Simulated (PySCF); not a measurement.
Ligand exchange on a metal centre used in film growth or etching (Ti F-CH3). Isolated molecules, 0 K electronic values unless said otherwise. One relaxed conformer stands for each flexible species; it need not be the lowest.

Calculation: PySCF with B3LYP-D3(BJ)/def2-TZVP // BP86-D3(BJ)/def2-SVP. All candidates: neutral, multiplicity 1. B3LYP has the VWN-RPA correlation part, as in Gaussian. 

The HOMO–LUMO gap is 5.61 eV. The HOMO is -7.66 eV and the LUMO comes out as -2.06 eV.

Task: Identify which member has these values.
(A) [Ti(F)4]
(B) [Ti(F)(CH3)3]
(C) [Ti(F)3(CH3)]
(D) [Ti(F)2(CH3)2]

Result: B, [Ti(F)(CH3)3]. The others give [Ti(F)2(CH3)2]: 5.60 eV, -8.11 eV, -2.51 eV; [Ti(F)4]: 8.68 eV, -12.23 eV, -3.55 eV; [Ti(F)3(CH3)]: 5.78 eV, -8.64 eV, -2.87 eV
